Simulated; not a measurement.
Program: an electronic-structure code.

The input (input.yaml):

```yaml
crystal:
  periodic: [false, false, false]
  atoms:
    - { symbol: C, position_ang: [-0.776339, 0.712899, 1.073865] }
    - { symbol: C, position_ang: [-0.297739, -0.419913, 0.111895] }
    - { symbol: Si, position_ang: [1.432055, -0.560121, -0.721915] }
    - { symbol: B, position_ang: [-0.304304, -0.256388, -1.456078] }
    - { symbol: F, position_ang: [-1.098319, 0.197641, -2.405967] }
    - { symbol: H, position_ang: [-0.442575, 1.709743, 0.71848] }
    - { symbol: H, position_ang: [-0.37068, 0.569796, 2.098582] }
    - { symbol: H, position_ang: [-1.884996, 0.738406, 1.152374] }
    - { symbol: H, position_ang: [-0.62709, -1.415618, 0.475346] }
    - { symbol: H, position_ang: [2.376558, 0.527651, -0.49772] }
    - { symbol: H, position_ang: [2.058631, -1.860995, -0.528261] }
basis:
  gaussian: { orbitals: STO-3G }
hamiltonian:
  xc: blyp
  dispersion: d4
md:
  timestep: 1.0
  n_steps: 25
  ensemble: nve
  temperature: 100000.0
  initial_velocities: maxwell_boltzmann
  seed: 73780
scf:
  lower_state_search: "off"
```

Run as:

```bash
$ dft run input.yaml --threads 1 --pin off --max-ram 2048MiB --backend cpu --events-out ev --progress --plain --runs-dir out
```

**Question.** Is this a sound run?

**Answer.** The starting temperature is far beyond what bonds survive. The program accepted the input, but its numbers aren't properties of this system. The run went to its last step.

```
md step     0: t =     0.00 fs  T = 100000.0 K  F+E_penalty+E_count = -13274.33294292 eV  E_kin = 116.333999 eV  conserved = -13157.99894388 eV  (14 SCF iters)
[... lines left out ...]
Total energy: -13234.84828212 eV, -486.3717034655 hartree
Atom 0 at     2.478895     1.081684     0.465387 Å, force    -1.955205    10.816910     3.529443 eV/Å
Atom 1 at    -1.683183    -2.094467    -0.500159 Å, force     0.828044     2.960912    -2.964701 eV/Å
Atom 2 at     2.719833    -0.275974     0.019568 Å, force     1.883727   -10.845183    -3.559010 eV/Å
Atom 3 at    -1.355344    -0.870490    -1.689198 Å, force    -0.043903     0.879730     1.335420 eV/Å
Atom 4 at    -1.115424     0.385522    -2.264199 Å, force    -0.714650    -3.810632     1.659321 eV/Å
Atom 5 at    -4.215957     5.004329    -0.557965 Å, force    -1.958306    -6.021517     0.209408 eV/Å
Atom 6 at   -14.153585    -1.655329     4.413325 Å, force     0.000079    -0.000046     0.000024 eV/Å
Atom 7 at    -9.557795     2.540189    -3.844143 Å, force     0.001254    -0.000164     0.000272 eV/Å
Atom 8 at    -1.105965     1.790275     7.585461 Å, force     0.000080    -0.000079    -0.000406 eV/Å
Atom 9 at    -4.625737     3.746063    -0.514032 Å, force     1.958618     6.020201    -0.209640 eV/Å
Atom 10 at   -11.797161    -0.469718    -9.951627 Å, force     0.000261    -0.000132    -0.000132 eV/Å
Dipole moment:     1.170688    -0.226889    -0.462548 e Å
```

Timing: the BLYP-D4/STO-3G dynamics run behind this (11 atoms in its input) needed 72 s of wall time on one thread of Intel Xeon Platinum 8375C (Ice Lake), with a peak memory of 0.099 GiB. The host was shared, so the time is rough. The program was a development build.
